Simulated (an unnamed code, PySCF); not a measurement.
Reaction (SMILES): [CH2][SiH](C)[SiH3] -> [CH2-][SiH](C)[SiH3] (an electron is taken up)

Wanted: adiabatic electron affinity (0 K, with zero-point energies), in eV. Positive where the reaction releases energy. Terms: LANL2DZ with its own core potentials from Na on; open shells spin-unrestricted; spin-orbit terms left out; valence correlation only; non-relativistic; no dispersion term unless named; six Cartesian d functions in 6-31G* and its kin unless marked 5d; 6-311+G** with 5d, 6d on Na to Ar in the unnamed code. CBS(X,Y): correlation extrapolated as X^-3; Hartree-Fock from the larger set. The bracket is a focal-point correction in the basis named. First-principles rows: single points at B3LYP-D3(BJ) geometries (unnamed code), with unscaled harmonic terms from B3LYP/6-31G* (unnamed code) at its own minima. Anions need diffuse functions, which STO-3G, LANL2DZ, def2-SVP, cc-pVDZ and Pople sets without + lack.

Coupled cluster (unnamed code) is a level with limits of its own, used here on species with T1 under 0.025 (0.045 for open shells) and stable references: RI-MP2/CBS(aug-cc-pV(T+d)Z,aug-cc-pV(Q+d)Z)+[CCSD(T)-MP2]/aug-cc-pV(T+d)Z.

Value to compare with, RI-MP2/CBS(aug-cc-pV(T+d)Z,aug-cc-pV(Q+d)Z)+[CCSD(T)-MP2]/aug-cc-pV(T+d)Z (unnamed code): 1.34 eV.

| level | program | adiabatic electron affinity (0 K, with zero-point energies) (eV) | difference |
|---|---|---|---|
| HF/LANL2DZ | unnamed code | -0.68 | -2.02 |
| HF/6-31G* | unnamed code | -0.78 | -2.12 |
| PBE/STO-3G | unnamed code | -3.66 | -5.00 |
| PBE/def2-SVP | unnamed code | 0.95 | -0.39 |
| B3LYP/3-21G | unnamed code | 0.52 | -0.82 |
| B3LYP/LANL2DZ | unnamed code | 0.68 | -0.66 |
| B3LYP/6-31G | unnamed code | 0.60 | -0.74 |
| B3LYP/6-31G* | unnamed code | 0.69 | -0.65 |
| B3LYP/6-31+G* | unnamed code | 1.17 | -0.17 |
| B3LYP/6-311+G** | unnamed code | 1.24 | -0.10 |
| M06-2X/6-31G* (5d) | PySCF | 0.77 | -0.57 |
| MP2/STO-3G | unnamed code | -5.40 | -6.74 |
| B3PW91/6-31G* (5d) | PySCF | 0.72 | -0.62 |
| PBE/def2-TZVPD | unnamed code | 1.34 | 0.00 |
| B3LYP/def2-TZVPD | unnamed code | 1.25 | -0.09 |
| B3LYP-D3(BJ)/def2-TZVPD | unnamed code + dftd3 | 1.25 | -0.09 |

Among the 13 habitual levels, MP2/STO-3G lies farthest from RI-MP2/CBS(aug-cc-pV(T+d)Z,aug-cc-pV(Q+d)Z)+[CCSD(T)-MP2]/aug-cc-pV(T+d)Z (unnamed code) (-6.74 eV) and B3LYP/6-311+G** nearest (-0.10); 0 of 13 lie above it, and their mean absolute difference is 1.58 eV, the median 0.66. One case shows no general order.

The levels are drawn from those run, B3LYP/6-31G* more often than the rest, none by its result; left out are runs that failed, that the program found above a lower state of the same kind, or whose <S^2> lies over 0.5 above the pure value.
